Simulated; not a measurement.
Np52+, 41 electrons, occupied as [Kr] 4d5 (the NIST ground configuration). Calculated with a radial shooting solver on a logarithmic mesh with Libxc functionals: scalar-relativistic Kohn-Sham, LDA (Slater exchange, VWN5 correlation), spin-polarised, spherical densities, finite nucleus; open shells are filled with parallel spins first (spin-orbit coupling, left out, can overturn this in heavy ions); Fermi nuclear charge, rms radius 5.7436 fm.

Radial electron density D(r) = 4 pi r^2 rho(r):

```
   r/bohr * D(r) (the largest magnitude, 181, reaches the edge; | marks zero)
 0.001676 |            *
 0.002165 |                 *
 0.002775 |                      *
 0.003585 |                           *
 0.004593 |                                 *
 0.005934 |                                     *
 0.007604 |                                        *
 0.009822 |                                       *
  0.01259 |                                     *
  0.01626 |                                   *
    0.021 |                                     *
  0.02691 |                                            *
  0.03477 |                                                    *
  0.04455 |                                                      *
  0.05755 |                                               *
  0.07375 |                                          *
  0.09526 |                                              *
   0.1221 |                                                 *
   0.1577 |                                   *
   0.2037 |                    *
    0.261 |                   *
   0.3372 |               *
   0.4321 |     *
   0.5582 |*
   0.7153 *
   0.9239 *
```

D(r) has 4 maxima, at r = 0.00844, 0.0415, 0.115, 0.274 bohr, and minima at 0.0169, 0.0743, 0.232 bohr, inside which lie 1.83, 10.84, 29.42 electrons.

Cost: the calculation behind this took 0.19 s (wall time) on one thread (processor not recorded).
